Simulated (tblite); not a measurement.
C₅H₁₂S₂Si.
Numbering: `[CH3:1][CH2:2][C@:3]1([CH3:4])[SiH2:5][S:6][CH2:7][S:8]1` (hydrogens: H9, H10, H11 on C1; H12, H13 on C2; H14, H15, H16 on C4; H17, H18 on Si5; H19, H20 on C7)

Structure optimised with GFN2-xTB, isolated species.

Problem. What internal coordinates does the optimisation give?

Solution. 
| bond | length (bohr) | order |
| --- | --- | --- |
| C1–C2 | 2.878 | single |
| C2–C3 | 2.886 | single |
| C3–C4 | 2.874 | single |
| C3–Si5 | 3.626 | single |
| Si5–S6 | 4.046 | single |
| S6–C7 | 3.462 | single |
| C7–S8 | 3.409 | single |
| C3–S8 | 3.499 | single |
| C1–H9, C1–H10, C1–H11 | 2.055 | single |
| C2–H12 | 2.067 | single |
| C2–H13 | 2.065 | single |
| C4–H14, C4–H15, C4–H16 | 2.058 | single |
| Si5–H17 | 2.754 | single |
| Si5–H18 | 2.752 | single |
| C7–H19 | 2.058 | single |
| C7–H20 | 2.055 | single |

Bonds in one row agree within 0.02 bohr and their mean is given. Orders are formal, as drawn. A selection of angles:
| angle | degrees |
| --- | --- |
| C1–C2–C3 | 113.7 |
| C2–C3–C4 | 112.0 |
| C2–C3–Si5 | 112.8 |
| C2–C3–S8 | 105.5 |
| C4–C3–Si5 | 112.7 |
| C4–C3–S8 | 109.4 |
| Si5–C3–S8 | 103.8 |
| C3–Si5–S6 | 102.1 |
| Si5–S6–C7 | 97.0 |
| S6–C7–S8 | 113.9 |
| C3–S8–C7 | 98.9 |

Torsions: C1–C2–C3–C4 66° (synclinal); C2–C3–Si5–S6 -148° (anticlinal); C3–Si5–S6–C7 7° (synperiplanar); Si5–S6–C7–S8 24° (synperiplanar); S6–C7–S8–C3 -47° (synclinal); C2–C3–S8–C7 167° (antiperiplanar).

The C–S distances run from 1.804 Å (C7–S8, drawn single) to 1.851 Å (C3–S8, drawn single), a spread of 0.047 Å. Si5 (SiH2 silicon) is distorted tetrahedral (angles from 102.1° to 114.9°). S6 (sulfur bonded to C and Si) is bent (angle 97.0°). Of the pairs four or more bonds apart, Si5···H11 is among the closest relative to their van der Waals radii: 2.87 Å, 87 % of the sum of Bondi's values. The 5-membered ring C3–Si5–S6–C7–S8 has internal angles of 97.0° to 113.9°; it is puckered, 0.26 Å rms from its mean plane, widest ring torsion 48°.

Point group: C1 (no symmetry element, even within 0.4 Å). Its GFN2-xTB frequencies are all real (lowest 46 cm⁻¹). One conformer, not necessarily the lowest.

Hardware: one thread, Arm Neoverse N1 (aarch64), shared host with 64 logical CPUs at a one-minute load of 61. Cost: 2.1 s wall. That covers the optimisation of the geometry.

The numbers are calculated, not measured.
